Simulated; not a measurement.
Problem. Coulomb parameter of the 3d shell of the iron ion Fe3+ in the model configuration [Ar] 3d4 4s1, as a second difference U = [E(n + 0.25) + E(n - 0.25) - 2 E(n)] / (0.25)^2 with all orbitals relaxed. "Bare": the charge of the atom changes with n. "Screened": the 4s shell takes up the change at fixed total charge, which measures U(3d,3d) + U(4s,4s) - 2 U(3d,4s). All-electron calculation, Dirac Kohn-Sham, BLYP, spin-unpolarised, spherical densities, point nucleus; open shells are shared between the two j in proportion to 2j + 1. Program: a radial shooting solver on a logarithmic mesh with Libxc functionals. Estimate both.

Solution. U(bare) = 20.069 eV, U(screened by 4s) = 5.248 eV.

Time and hardware: 5 timed runs behind this needed 0.14 to 0.15 s of wall time each (median 0.15 s), on one thread (processor not recorded).
